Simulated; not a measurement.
Reactions of `NB([SiH3])C[SiH3]`.

Program: an electronic-structure code. Geometries: PBE0-D4/def2-TZVP. ΔE: electronic, gas phase. CCSD(T)/CBS adds triple-zeta CCSD(T) − MP2 to the extrapolated MP2 energy (def2 sets, frozen cores). This one scheme is used for every species. DFT in def2-TZVPP. For Br outer-core shells are correlated without core-valence functions, which leaves a few kJ/mol of doubt a bond. Scalar relativity is left out up to krypton. One conformer a species, not always the lowest. Close contacts that the SMILES don't draw, and that count in the energies: Br···B 2.32 Å in `BCBr`.

```json
{"reaction": "`NB([SiH3])C[SiH3]` + CH₃OH → `COB(N)[SiH3]` + `C[SiH3]`", "CCSD(T)/CBS(def2) (kJ/mol)": "?"}
{"reaction": "`NB([SiH3])C[SiH3]` + H–F → `FB([SiH3])C[SiH3]` + NH₃", "CCSD(T)/CBS(def2) (kJ/mol)": "?"}
{"reaction": "`NB([SiH3])C[SiH3]` → `CB(N)[SiH3]` + `[SiH2]`", "CCSD(T)/CBS(def2) (kJ/mol)": "243"}
{"reaction": "`NB([SiH3])C[SiH3]` + `BC` → `BCB(N)[SiH3]` + `C[SiH3]`", "CCSD(T)/CBS(def2) (kJ/mol)": "-5"}
{"reaction": "`NB([SiH3])C[SiH3]` + CH₄ → `CB(N)[SiH3]` + `C[SiH3]`", "CCSD(T)/CBS(def2) (kJ/mol)": "14"}
{"reaction": "`NB([SiH3])C[SiH3]` + `BCBr` → `BB(N)[SiH3]` + `[SiH3]CCBr`", "CCSD(T)/CBS(def2) (kJ/mol)": "89"}
```

(1) Fill in the missing values. (Best estimate.)

Largest T1 diagnostic: 0.014, for `BB(N)[SiH3]`.

Results:

(1) The program gave: `NB([SiH3])C[SiH3]` + CH₃OH → `COB(N)[SiH3]` + `C[SiH3]`: -101.9 kJ/mol; `NB([SiH3])C[SiH3]` + H–F → `FB([SiH3])C[SiH3]` + NH₃: -2.4 kJ/mol.

Wall-clock times of runs on species here (2 to 15 atoms): PBE0-D4/def2-TZVPP single point (15 runs), 0.15 to 5 s each; PBE0-D4/def2-TZVP relaxation (15 runs), 0.76 to 70 s each; CCSD(T)/def2-TZVPP single point (15 runs), 0.25 s to 12 min each; PBE0-D4/def2-TZVP vibrational analysis (13 runs), 0.9 s to 3.9 min each. They ran on 2 to 4 threads of various AMD EPYC, Arm Neoverse and Intel Xeon processors (where recorded). Some hosts were shared, and the program was a development build.
